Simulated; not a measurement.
Values are calculated unless marked as measured or tabulated.
Initial-state core-level shifts of neutral dubnium when its valence configuration changes from [Rn] 5f14 6d3 7s2. Level of theory: Dirac Kohn-Sham, BLYP, spin-unpolarised, spherical densities, finite nucleus; open shells are shared between the two j in proportion to 2j + 1; Fermi nuclear charge, rms radius 5.96 fm (estimated from 0.836 A^(1/3) + 0.57 fm) (a radial shooting solver on a logarithmic mesh with Libxc functionals). Shifts are changes of the shell-averaged eigenvalues in eV (positive: less bound); the change of the density at the nucleus, which sets a Mossbauer isomer shift, is in e/bohr^3, on a base of 1.879e+07.

| valence | 1s | 5p | 5d | 6s | density at nucleus |
|---|---|---|---|---|---|
| 5f14 6d4 7s1 | +0.759 | +0.840 | +0.853 | +0.881 | -615 |
| 5f14 6d2 7s2 7p1 | -2.901 | -2.951 | -2.962 | -2.978 | +180 |
| 5f12 6d4 7s1 7p2 | -17.995 | -18.569 | -17.765 | -12.934 | +525 |
| 5f14 6d3 7s1 7p1 | -1.796 | -1.761 | -1.758 | -1.751 | -522 |
| 5f14 6d3 7p2 | -3.450 | -3.379 | -3.373 | -3.361 | -1120 |
| 5f13 6d3 7s1 7p2 | -11.235 | -11.559 | -11.184 | -8.859 | +51 |
| 5f13 6d4 7s2 | -6.363 | -6.675 | -6.295 | -3.984 | +487 |
| 5f13 6d2 7s2 7p2 | -12.728 | -13.137 | -12.774 | -10.438 | +904 |
| 5f13 6d4 7p2 | -9.887 | -10.126 | -9.740 | -7.413 | -721 |

Run times: 10 timed runs behind this took 0.2 to 0.22 s of wall time each (median 0.21 s), on one thread of Arm Neoverse V2. The hosts were shared with other jobs.
